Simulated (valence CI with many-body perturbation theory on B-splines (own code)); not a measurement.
**Valence orbitals of Bk²⁴⁺**

Level of theory: valence CI with perturbative core correlation (CI+MBPT): five valence electrons over a frozen Dirac-Fock core [Xe] 4f14, a basis of 7 s, 7 p, 8 d, 6 f, 4 g, 1 h functions for each j, with the one-electron correlation potential Σ1, the two-electron term Σ2, the three-electron term Σ3, Breit, model QED; selected CI, second order for the rest, scaled by the run's own slope (own B-spline code, finite nucleus).

No measured levels were compared; by estimate terms of the open shell hold to 2 to 4 % of their energy, and close levels can change places. Among the levels kept, up to 540 cm⁻¹ of a level comes from second order outside the variational space, and about a tenth of that is noise between levels of different J, which matters for small intervals. Excitations out of the core, of the other parity, are not computed and may begin above about 89.3 eV (a cautious bound); beyond it only levels of the ground parity were kept, without lifetimes.

These are the spectroscopic orbitals of the CI (the correlating ones are not listed), shaped by the core and the other valence electrons. h is the expectation value of the core's Dirac-Fock operator, without the valence repulsion; Σ1 is computed up to l = 3 at one energy for each symmetry, that of its lowest orbital but kept below the first core excitation, so for empty shells it is not the orbital's own correlation shift; Breit and QED include the response of the core.

```
Orbital  h (hartree)  Σ1 (cm⁻¹)  Breit (cm⁻¹)  QED (cm⁻¹)  ⟨r⟩ (bohr)
  6s1/2      -22.611     -14232          3126        2639       1.034
  7s1/2      -14.729      -5464          1640        1380       1.592
  8s1/2       -10.39      -2827           948         810       2.271
  6p1/2      -21.265     -13155          4694         274       1.073
  7p1/2      -14.002      -5406          2533         150       1.648
  8p1/2      -9.9511      -2873          1475        90.2       2.344
  6p3/2      -19.815      -9634          2116         383       1.160
  7p3/2      -13.231      -4284          1191         217       1.749
  8p3/2      -9.4877      -2357           839         132       2.463
  5d3/2      -29.376     -19195          4068        -597      0.6958
  6d3/2      -17.708      -8262          1753        -185       1.229
  7d3/2      -12.055      -4066           962       -97.7       1.863
  5d5/2       -28.77     -17720          2239        -304      0.7135
  6d5/2      -17.432      -8142          1045       -73.4       1.251
  7d5/2      -11.902      -4043           599       -37.2       1.889
  5f5/2      -23.223     -31475           447        -453      0.7875
  6f5/2      -14.891      -9006           313        -177       1.380
  5f7/2      -23.081     -27627          -291        -353      0.7949
  6f7/2      -14.818      -8521         -28.6        -134       1.389
  5g7/2      -18.034                     -419        -184      0.9041
  5g9/2      -18.026                     -621        -167      0.9055
```

Among the shells of the start configuration 5d5, Σ1 is largest in size for 5d3/2, where it is 0.30 % of h.

Lowest root of each symmetry, sizes in configuration state functions:

```csv
J,Parity,Roots,Reference,Variational,Second order,Change by selected CI (cm⁻¹),Change by second order (cm⁻¹)
1/2,even,9,134,31999,807195,-7050,-37
3/2,even,15,241,30667,1626627,-6518,-172
5/2,even,19,308,30417,2343423,-6555,-238
7/2,even,15,320,29277,2225522,-6119,-351
9/2,even,11,295,29571,2154448,-6330,-370
11/2,even,6,236,29648,1840621,-6351,-179
13/2,even,3,171,30058,1128200,-6164,-80
1/2,odd,18,48,31984,996457,-13114,-163
3/2,odd,26,83,31525,1699955,-11812,-343
5/2,odd,33,100,29946,2479342,-13376,-505
7/2,odd,34,99,29090,2911705,-12993,-608
9/2,odd,32,80,28803,2470259,-12462,-765
11/2,odd,25,57,28252,2518059,-12493,-741
13/2,odd,17,34,29061,2193421,-12654,-635
15/2,odd,11,17,29730,1581514,-12935,-343
17/2,odd,6,6,30118,939453,-12549,-227
19/2,odd,2,2,26000,600404,-12795,-24
```

Run time: the run behind this took 27 min of wall time on one thread of Intel Xeon at 2.3 GHz. The host was shared with other jobs.
